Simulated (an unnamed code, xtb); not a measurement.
C6H5FN2: 9 structures ranked

9 gas-phase structures of C6H5FN2, from a drawn sample of its isomers (lower ones may exist). Each was relaxed with GFN2-xTB; where two conformers were screened, the lower at r2SCAN-D4/def2-SVP is listed:

A. `C#CCn1nccc1F`, a singlet
B. `C=Cc1cnnc(F)c1`, a singlet
C. `C=C(F)c1cccnn1`, a singlet
D. `[H]/N=C\c1ccncc1F`, a singlet
E. `[H]/N=C/c1ccncc1F`, a singlet
F. `[H]/N=C\c1ccc(F)cn1`, a singlet
G. `[H]/N=C/c1ccc(F)cn1`, a singlet
H. `C#Cc1[nH]cnc1CF`, a singlet
I. `C=Cc1ncc(F)cn1`, a singlet

Make a reasoned guess at their ranking by r2SCAN-D4/def2-SVP single-point energy.

Calculated order at r2SCAN-D4/def2-SVP: G (0.0), F (3.1), E (10.6), D (20.7), I (26.2), B (109.5), C (112.2), H (140.3), A (239.1) kJ/mol. Less than 1 kcal/mol parts G and F; B and C, so the order within those pairs means little.

Energies above the lowest of each column, in kJ/mol; the last columns are at B3LYP/def2-SVP geometries and were run for some of them only (a dash: not run or not comparable):

| structure | GFN2-xTB | HF/STO-3G | r2SCAN-D4/def2-SVP | B3LYP/def2-SVP | CCSD(T)/def2-SVP + ΔMP2/def2-TZVPP |
| --- | --- | --- | --- | --- | --- |
| G | 16.6 | 7.2 | 0.0 | 0.0 | 0.0 |
| F | 15.0 | 0.0 | 3.1 | – | – |
| E | 22.2 | 13.8 | 10.6 | 10.5 | 10.6 |
| D | 25.0 | 17.4 | 20.7 | – | – |
| I | 0.0 | 18.4 | 26.2 | 24.2 | 29.5 |
| B | 72.0 | 83.4 | 109.5 | – | – |
| C | 77.9 | 85.3 | 112.2 | – | – |
| H | 60.1 | 123.8 | 140.3 | – | – |
| A | 114.0 | 166.0 | 239.1 | – | – |

CCSD(T)/def2-SVP + ΔMP2/def2-TZVPP puts G lowest of those it was run on; GFN2-xTB picks I, HF/STO-3G picks F. Flexible structures stand in one conformer each, not always the lowest. Frequencies (GFN2-xTB) were run for E, G, I alone. ΔMP2 is the change of the MP2 energy from the smaller to the larger basis.

Over these structures GFN2-xTB departs from r2SCAN-D4/def2-SVP by 36.0 kJ/mol on average once a common shift is removed. The r2SCAN-D4/def2-SVP energy: about 2.1 s on a shared host (unnamed code).

Hardware used for the timed runs behind this: 4 threads of Arm Neoverse V1. The machines were shared with other jobs. The unnamed code was a development build.
